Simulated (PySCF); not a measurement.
The PySCF input:
```python
from pyscf import gto, scf

mol = gto.M(
    atom='''
C    -0.02557261    1.38862209   -0.50499350
C     0.01526795    0.07071956    0.22469961
C     1.28207745   -0.73132676    0.07336405
C    -1.26937656   -0.71691577    0.24219544
H     0.92551512    1.91475197   -0.46068157
H    -0.25414877    1.21425736   -1.56356943
H    -0.82339845    2.04065928   -0.14720332
H     0.08808108    0.40798231    1.29629570
H     2.17265505   -0.16198193    0.34245581
H     1.42301209   -0.99793395   -0.98128811
H     1.25410324   -1.65850933    0.64160166
H    -1.26815547   -1.50302543    0.99831877
H    -2.14178608   -0.08100747    0.37586039
H    -1.39025524   -1.24178752   -0.71338352
''',
    basis='6-31g*',
    charge=1,
    spin=1,
    verbose=4,
)

mf = scf.UHF(mol)
mf = mf.density_fit(auxbasis='def2-universal-jkfit')
mf.kernel()
```

Problem. What does this run give for the number of basis functions, <S^2>, Mulliken (on the basis functions themselves) charges in atom order, HOMO energy, total energy?

Solution. 
```yaml
number_of_basis_functions: 76
"<S^2>": 0.762
Mulliken (on the basis functions themselves) charges in atom order: C1 -0.54, C2 -0.26, C3 -0.54, C4 -0.54, H5 0.25, H6 0.29, H7 0.26, H8 0.46, H9 0.26, H10 0.29, H11 0.25, H12 0.26, H13 0.25, H14 0.29
HOMO energy: -19.33 eV
total_energy: -156.9097 Eh
```

These values belong to the state on which the SCF converged, which isn't shown to be the lowest.
